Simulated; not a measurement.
Stretching the Si3–H4 bond in H4SiSn (SMILES [SiH3][SnH]) (multiplicity 1 held, fragments rigid). Energies count from the point at 1.489 Å.
Geometry at that point (charge 0, multiplicity 1):
```xyz
6

Sn     0.0224     0.5398     0.4343
H     -0.4134     1.5187    -0.9877
Si    -0.0383    -1.6023    -1.1589
H      0.9401    -1.4462    -2.2703
H     -1.3883    -1.7535    -1.7684
H      0.2796    -2.8778    -0.4649
```

R- and RO- levels are restricted; in cc, def2 and unpolarised 6-31G sets they are followed outwards from rest. Active spaces are followed from a long bond inwards. Curves can end on different states.

Frozen-core correlation. Filled d and f shells under p-block atoms count as core.

Run with Gaussian orbitals.  In def2 rows elements past Kr take small-core potentials, without spin–orbit coupling.

R-PBE/def2-TZVPP gives 104.26 kcal/mol for the energy at R = 4.764 Å.

Predict the shift from PBE, with its sign, for: R-r2SCAN/def2-TZVPP, R-B3LYP/def2-TZVPP, R-wB97X-V/def2-TZVPP, R-MP2/def2-TZVPP, R-CCSD(T)/def2-TZVPP, SC-NEVPT2 on CASSCF(2,2)/def2-TZVPP, FIC-MRCISD+Q on CASSCF(2,2)/def2-TZVPP.

R-r2SCAN/def2-TZVPP 8.73; R-B3LYP/def2-TZVPP 10.92; R-wB97X-V/def2-TZVPP 41.97; R-MP2/def2-TZVPP 14.80; R-CCSD(T)/def2-TZVPP -35.96; SC-NEVPT2 on CASSCF(2,2)/def2-TZVPP -21.34; FIC-MRCISD+Q on CASSCF(2,2)/def2-TZVPP -17.66 kcal/mol. 4 of 7 lie above PBE; the widest gap is to R-wB97X-V/def2-TZVPP. R-CCSD(T) falls well below both multireference values because restricted coupled cluster breaks down on a bond stretched this far: its value is a failure of the method, not the bond's true energy.

Doubts at one or more of the structures used: a restricted determinant that unrestricted orbitals would lower (R-PBE/def2-TZVPP, R-r2SCAN/def2-TZVPP, R-B3LYP/def2-TZVPP, R-wB97X-V/def2-TZVPP, R-MP2/def2-TZVPP, R-CCSD(T)/def2-TZVPP); other coupled-cluster roots lie near (R-CCSD(T)/def2-TZVPP); T1 above 0.05 (R-CCSD(T)/def2-TZVPP).
